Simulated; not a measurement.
## Ligand exchange: GaH2Cl + InH2(NH2) → GaH2(NH2) + InH2Cl

Species: GaH2Cl `[Cl][GaH2]`, singlet; InH2(NH2), singlet; GaH2(NH2), singlet; InH2Cl `[Cl][InH2]`, singlet. The partners trade Cl for NH2: Ga–Cl and In–NH2 bonds give way to Ga–NH2 and In–Cl.

Shapes, held fixed at every level: PBE0-D4/def2-TZVP. Programs: an electronic-structure code. The zero-point and thermal change to 298 K, harmonic and unscaled (PBE0-D4/def2-TZVP), is +1.4 kJ/mol.

```tsv
level	kind	ΔH(298 K) (kJ/mol)	less CCSD(T)/def2-TZVPP	core time (sum over the molecules)
SPW92/def2-TZVPP	LDA	-33.5	-1.0	5.3 s
PBE-D4/def2-TZVPP	GGA	-32.4	+0.1	9.5 s
PBE0-D4/def2-TZVPP	global hybrid	-33.8	-1.3	9.9 s
r2SCAN0-D4/def2-TZVPP	global hybrid	-35.7	-3.2	18 s
wB97M-V/def2-TZVPP	range-separated hybrid	-32.8	-0.3	35 s
MP2/def2-SVP	perturbation theory	-37.6	-5.1	–
MP2/def2-TZVPP	perturbation theory	-32.2	+0.3	–
CCSD(T)/def2-TZVPP	coupled cluster or CI	-32.5	0.0	44 s
```

The highest level, CCSD(T)/def2-TZVPP, gives ΔH(298 K) = -32.5 kJ/mol; the levels span -37.6 to -32.2. The column of differences is taken from that level and isn't an error. No measured value is set beside it here. For atoms past krypton def2 sets carry core potentials with scalar relativity. Relativity is left out for Ga. Outer-core shells of Ga, In are correlated in most correlated rows, in sets that cover them unevenly. Core time is wall time times threads, on shared x86 and Arm servers, and rough.

Run times: 32 timed runs behind this (inputs of 4 to 6 atoms) needed 0.25 to 35 s of wall time each (median 1.3 s), on 2 to 4 threads of various AMD EPYC and Arm Neoverse processors (where recorded). For example: CCSD(T)/def2-SVP single point (4 runs), 0.35 to 1.1 s each; PBE0-D4/def2-TZVP vibrational analysis (4 runs), 5.5 to 35 s each. Each time covers all that its run computed. Some hosts were shared with other jobs. The program was a development build.
